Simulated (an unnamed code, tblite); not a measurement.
Forces on W(C5H4Me)2F2 (C12H14F2W) at its PBE0-D4/def2-SVP geometry. Total charge 0; singlet.

In the def2 sets W takes a core potential; there is no spin–orbit coupling. The xTB rows come from tblite.

GFN1-xTB (tblite), largest force 0.82 eV/Å:

```xyz
29
positions Å, forces eV/Å
W     0.324    0.037    0.279   -0.408   -0.290    0.299
C    -1.005    2.082    0.384    0.285   -0.575    0.514
C    -1.199    2.985   -0.781   -0.096    0.301   -0.371
C    -1.769    0.911    0.674    0.280    0.004   -0.090
C    -1.210    0.323    1.864    0.101    0.140   -0.053
C    -0.035    1.063    2.245   -0.051   -0.117   -0.345
C     0.055    2.141    1.309    0.137   -0.072   -0.358
H    -0.760    3.974   -0.591   -0.094   -0.263   -0.036
H    -2.267    3.105   -1.009    0.280   -0.051    0.045
H    -0.698    2.541   -1.657   -0.219    0.310    0.123
H    -2.690    0.618    0.174    0.061    0.091    0.225
H    -1.678   -0.461    2.450   -0.036    0.190    0.012
H     0.565    0.940    3.144   -0.233    0.090   -0.053
H     0.880    2.849    1.252   -0.207    0.046    0.173
C     0.740   -1.928   -1.108   -0.043    0.186    0.797
C     0.905   -1.861   -2.584    0.036   -0.004   -0.494
C     1.765   -1.777   -0.153   -0.042    0.331   -0.208
C     1.226   -1.816    1.171   -0.195    0.219   -0.223
C    -0.192   -2.002    1.002    0.149    0.025   -0.096
C    -0.500   -2.003   -0.405    0.175    0.234   -0.003
H     0.147   -2.475   -3.091    0.193    0.183    0.138
H     1.904   -2.203   -2.886   -0.261    0.107    0.100
H     0.780   -0.812   -2.903    0.079   -0.384   -0.130
H     2.803   -1.558   -0.397   -0.073   -0.260    0.061
H     1.796   -1.862    2.096   -0.120   -0.168   -0.149
H    -0.894   -2.241    1.794    0.102   -0.126   -0.106
H    -1.473   -2.179   -0.858    0.159   -0.133    0.142
F     0.370    0.744   -1.571   -0.015   -0.007    0.005
F     2.111    0.864    0.156    0.057   -0.006    0.083
```

GFN2-xTB (tblite), largest force 1.35 eV/Å:

```
W -0.939 -0.672 0.705
C 0.090 -0.447 0.164
C -0.165 0.439 -0.403
C 0.079 0.071 -0.348
C 0.256 -0.543 -0.158
C 0.270 -0.030 -0.122
C 0.384 0.114 -0.154
H -0.115 -0.294 -0.069
H 0.319 -0.033 0.038
H -0.251 0.353 0.214
H 0.026 0.196 0.280
H -0.280 0.378 0.266
H -0.298 0.184 -0.029
H -0.219 0.198 0.219
C -0.188 0.188 0.402
C 0.072 -0.099 -0.614
C 0.307 0.286 -0.093
C 0.143 0.264 -0.017
C -0.213 0.530 0.243
C 0.013 0.209 -0.294
H 0.232 0.203 0.134
H -0.304 0.127 0.085
H 0.104 -0.479 -0.090
H 0.030 -0.371 0.008
H -0.099 -0.272 -0.199
H 0.115 -0.524 -0.069
H 0.216 -0.240 0.118
F -0.028 0.098 -0.292
F 0.440 0.166 0.073
```

PBE0-D4/def2-TZVP (unnamed code), largest force 0.35 eV/Å:

```
W -0.064 -0.021 -0.023
C 0.094 -0.111 0.147
C 0.014 0.055 -0.141
C -0.066 0.009 -0.062
C -0.092 -0.101 0.113
C 0.075 0.006 0.085
C 0.004 0.091 -0.068
H -0.110 -0.241 -0.035
H 0.256 -0.029 0.063
H -0.148 0.143 0.198
H 0.292 0.088 0.151
H 0.161 0.239 -0.200
H -0.196 0.038 -0.288
H -0.237 -0.237 0.003
C 0.032 0.032 0.201
C 0.011 0.063 -0.150
C 0.044 0.000 -0.104
C 0.079 -0.002 0.080
C -0.104 -0.073 0.125
C -0.060 -0.011 -0.069
H 0.196 0.150 0.134
H -0.258 0.082 0.085
H 0.034 -0.295 0.041
H -0.323 -0.042 0.079
H -0.187 0.014 -0.296
H 0.222 0.096 -0.254
H 0.304 0.061 0.139
F -0.003 -0.009 0.024
F 0.030 0.005 0.022
```

Wall times with 29 atoms in the input: PBE0-D4/def2-TZVP single point in the unnamed code, 26 s on 6 threads, on Intel Xeon 6975P-C. The hosts were shared with other jobs. The unnamed code was a development build.
